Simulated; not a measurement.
Reactions of AlFGeH6Si (`F[SiH2][AlH][GeH3]`).

Isolated molecules relaxed with PBE0-D4/def2-TZVP; ΔE leaves out vibrations. CBS: MP2 limit from def2 TZ/QZ plus the TZ coupled-cluster correction, frozen cores. This one scheme is used for every species. DFT in def2-TZVPP. For As, Ge outer-core shells are correlated without core-valence functions, which leaves a few kJ/mol of doubt a bond. Scalar relativity is left out up to krypton. Each species was taken in one conformer, which may not be the lowest. Close contacts that the SMILES don't draw, and that count in the energies: B···O 1.95 Å in `O=CB[SiH2]F`.

| reaction | ωB97M-V (kJ/mol) | CCSD(T)/CBS(def2) (kJ/mol) |
| --- | --- | --- |
| `F[SiH2][AlH][GeH3]` + `N[SiH](Cl)Cl` → `[SiH3][AlH][GeH3]` + `N[Si](F)(Cl)Cl` | -36 | -33 |
| `F[SiH2][AlH][GeH3]` + `O=CB[SiH3]` → `O=CB[SiH2]F` + `[SiH3][AlH][GeH3]` | -13 | -11 |
| `F[SiH2][AlH][GeH3]` + `FCO[SiH3]` → `F[SiH2]O[SiH3]` + `F[CH2][AlH][GeH3]` | -167 | -166 |
| `F[SiH2][AlH][GeH3]` + `CN[SiH](O)O` → `CN([SiH2]F)[SiH](O)O` + `[AlH2][GeH3]` | -88 | -80 |
| `F[SiH2][AlH][GeH3]` + `C[CH2][AlH][CH3]` → `[CH3][AlH][CH2][SiH2]F` + `[CH3][AlH][GeH3]` | -100 | -94 |
| `F[SiH2][AlH][GeH3]` + `N[SiH3]` → `[SiH3][NH][GeH3]` + `F[SiH2][AlH2]` | 24 | 25 |
| `F[SiH2][AlH][GeH3]` + `C[SiH](O)O` → `[CH3][AlH][SiH2]F` + `O[SiH](O)[GeH3]` | 36 | 38 |
| `F[SiH2][AlH][GeH3]` + `O[AsH2]` → `O[AsH][GeH3]` + `F[SiH2][AlH2]` | -2 | 2 |
| `F[SiH2][AlH][GeH3]` + `CN([SiH3])[SiH2]Cl` → `CN([SiH2]F)[SiH2]Cl` + `[SiH3][AlH][GeH3]` | -38 | -38 |
| `F[SiH2][AlH][GeH3]` + `C[SiH](O)F` → `O[SiH](F)[SiH2]F` + `[CH3][AlH][GeH3]` | 24 | 27 |

Largest T1 diagnostic: 0.021, for `O=CB[SiH3]`.

Wall times of runs on species here (5 to 15 atoms): PBE0-D4/def2-TZVPP single point (27 runs), 0.6 to 15 s each on 2 to 4 threads, plus one NVIDIA H100 GPU for 2 of the runs; PBE0-D4/def2-TZVP vibrational analysis (21 runs), 15 s to 7.1 min each on 2 to 4 threads. They ran on various AMD EPYC, Arm Neoverse and Intel Xeon processors (where recorded). Some hosts and some GPUs were shared, and the program was a development build.
